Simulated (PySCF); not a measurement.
# Assignment exercise: C7H7FO

Geometry:
```tsv
atom	x (Å)	y (Å)	z (Å)
F1	2.630	-0.959	0.521
C2	2.221	-0.151	-0.502
O3	1.320	0.792	-0.079
C4	0.026	0.417	0.145
C5	-0.361	-0.902	0.394
C6	-1.711	-1.188	0.601
C7	-2.667	-0.176	0.578
C8	-2.265	1.141	0.346
C9	-0.925	1.440	0.127
H10	1.786	-0.797	-1.287
H11	3.098	0.398	-0.877
H12	0.387	-1.693	0.461
H13	-2.011	-2.220	0.797
H14	-3.720	-0.409	0.747
H15	-3.005	1.945	0.330
H16	-0.590	2.461	-0.064
```

Theory: PBE0-D3(BJ)/def2-SVP structure, GIAO CAM-B3LYP/pcSseg-1 shieldings, B3LYP/pcJ-1 coupling constants (spin–dipole term only in couplings to heteroatoms), in PySCF 2.14 (relativity neglected, gas phase, averaged over atoms made equivalent by symmetry, fast rotation or ring inversion, one conformer).

δ = σ(ref) − σ, references computed at the same level: TMS for 13C (σref 182.45) and 1H (σref 31.33).

Q: Assign these signals to the numbered atoms. 13C{1H} NMR (computed): δ 168.2 (d, J = 4.4 Hz), 139.1, 131.2, 124.2, 104.1 (d, J = 286.4 Hz).

A: 
168.2 → C4, aromatic carbon bearing oxygen: an ipso carbon deshielded by its heteroatom
139.1 → C6/C8, aromatic CH: the aromatic region
131.2 → C7, aromatic CH
124.2 → C5/C9, aromatic CH
104.1 → C2, sp3 CH2 bonded to F and O: 2 electronegative neighbours deshield it

Q: Assign these signals to the numbered atoms. 1H NMR (400 MHz, computed): δ 7.41 (dd, J = 9.3, 8.2 Hz, 2H), 7.21 (dd, J = 9.3, 1.6 Hz, 2H), 7.13 (t, J = 8.2 Hz, 1H), 5.56 (d, J = 61.2 Hz, 2H).

A: 
7.41 → H13/H15, hydrogen on an aromatic CH: aromatic region
7.21 → H12/H16, hydrogen on an aromatic CH
7.13 → H14, hydrogen on an aromatic CH
5.56 → H10/H11, hydrogen on an sp3 CH2 bonded to F and O: its carbon carries F and O, an electronegative neighbour

H12/H16 and H14 lie closer than the usual error of such a calculation, so a measured spectrum could show them in the other order.

C–F couplings over four or more bonds (about 3 Hz to the para carbon of a fluoroarene) are left out. Common functionals overestimate the size of one-bond C–F couplings by tens of Hz; these are unscaled. Splittings below 1 Hz are ignored in the labels, and close J values are merged. Couplings among chemically equivalent protons are left out too, so labels in AA′BB′ or AA′XX′ sets are apparent multiplicities. Unscaled 3J(H,H) at this level run about 10 % above measured values. Shifts are as computed, not scaled to solution data. Of 1211 compounds with measured shifts, 218 miss one by over three times the rms of a fit or turn the order of signals round; such compounds aren't used in these exercises.

Wall times with 16 atoms in the input: CAM-B3LYP/pcSseg-1 NMR shielding, 32 s; B3LYP/pcJ-1 indirect spin-spin coupling, 82 s. They ran on one thread (processor not recorded). The times give a sense of scale, and aren't a controlled comparison.
